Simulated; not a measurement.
`C=C(S)[SiH2]Cl` + `CO[SiH2]S[SiH3]` → `CO[SiH2]S[SiH2]Cl` + `C=C([SiH3])S`  (redistribution)

Gas-phase electronic energies from the program, PBE0-D4/def2-TZVP geometries. CCSD(T)/CBS is the MP2 limit (def2-TZVPP, def2-QZVPP) plus CCSD(T) − MP2 in def2-TZVPP, frozen cores. DFT in def2-TZVPP. Each species was taken in one conformer, which may not be the lowest.

Is it downhill or uphill in electronic energy at CCSD(T)/CBS, and by how much? (Best estimate.)

The program gave: Nearly level: ΔE = +0.02 eV.

What do these levels give: PBE-D4, ωB97M-V, PBE, r2SCAN, HF/CBS(def2), MP2/CBS(def2)? (Best estimate.)

The program gave: PBE-D4 0.02, ωB97M-V 0.02, PBE 0.04, r2SCAN 0.03, HF/CBS(def2) 0.06, MP2/CBS(def2) 0.02 eV.

Largest T1 diagnostic among the species: 0.012.

The D4 term adds −0.04 eV with B3LYP and −0.02 eV with PBE0; it sums over pairs of atoms, weighted by their polarisabilities, and B3LYP, whose exchange is more repulsive, gets the larger term. In def2-TZVPP, CCSD(T) changes the Hartree–Fock value by −0.03 eV (the triples alone add −0.01 eV) and MP2 changes it by −0.03 eV.

B3LYP here is the variant with VWN-RPA as its local correlation; programs differ in this.

Wall-clock times of runs on species here: PBE0-D4/def2-TZVP vibrational analysis (2 runs), 2.9 to 3.7 min each. They ran on 2 to 4 threads of Arm Neoverse V2 (where recorded). Some shared hosts; development build.
